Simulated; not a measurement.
C3H6AlFSi, SMILES `F[C]1=C([SiH3])[CH2][AlH]1` at its PBE0-D4/def2-TZVP geometry, where that method's forces vanish. The species carries charge 0 and has multiplicity 1.

```xyz
12

F     0.1379   -2.2672    1.0907
C    -0.0898   -0.9523    1.1012
C     0.0239   -0.1698    0.0065
Si    0.5093   -0.6910   -1.7226
C    -0.3063    1.2887    0.3508
Al   -0.5840    0.5792    2.1633
H     1.7228    0.0693   -2.1270
H     0.7806   -2.1468   -1.8140
H    -0.5904   -0.3289   -2.6573
H     0.5321    1.9657    0.1678
H    -1.1662    1.6685   -0.2068
H    -0.9697    0.9846    3.6473
```

What forces (eV/Å) does PBE-D4/def2-TZVPP give on these atoms in the Gaussian-basis code of the program? (Estimate.)

Computed: 
```
F1   0.108 -0.675  0.031
C2  -0.095  0.051  0.369
C3   0.049  0.257 -0.395
Si4 -0.003  0.002  0.007
C5  -0.005  0.054 -0.037
Al6 -0.052  0.069  0.191
H7   0.124  0.077 -0.050
H8   0.032 -0.156 -0.018
H9  -0.110  0.038 -0.104
H10  0.158  0.147 -0.031
H11 -0.168  0.091 -0.104
H12 -0.038  0.045  0.139
```

Wall times of runs on this molecule (12 atoms): PBE-D4/def2-TZVPP single point, 3.2 s; PBE0-D4/def2-TZVPP single point, 4.2 s; PBE0-D4/def2-TZVP relaxation, 2 min. They ran on 4 threads of Arm Neoverse V2. The hosts were shared, so the times are rough. The program was a development build.
